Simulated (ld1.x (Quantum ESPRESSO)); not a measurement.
**Building the RRKJ potential for As (Z = 33) (PBE, scalar-relativistic).**

As, norm-conserving RRKJ (Kleinman–Bylander form), made with ld1.x (Quantum ESPRESSO) 7.5 (PBE, scalar-relativistic). Core [Ar] 3d10, reference 4s2 4p2.5 (charge +0.5). Waves: 4p (bound): rc 1.70 bohr; 4d channel at -0.1 Ry: rc 1.35 bohr; 4s (bound): rc 1.30 bohr. Local part: the s channel. Core correction: Bessel-smoothed model core inside 0.65 bohr. rho0 = 0.005.

All-electron outer shells of the reference configuration (PBE, scalar-relativistic, ld1.x):

```csv
shell,level (eV),outermost node (bohr),outermost maximum (bohr)
4s,-18.74,0.73,1.61
4p,-9.09,0.78,1.95
```

(1) Is a potential produced?

Answers

(1) No. ld1.x (Quantum ESPRESSO) 7.5 stopped with "compute_chi: n is too large": the Bessel-function wave could not be built (negative determinant in compute_phi), and the routine for χ then failed on it.

Cost: the run behind this lasted 0.13 s of wall time on one thread (processor not recorded).
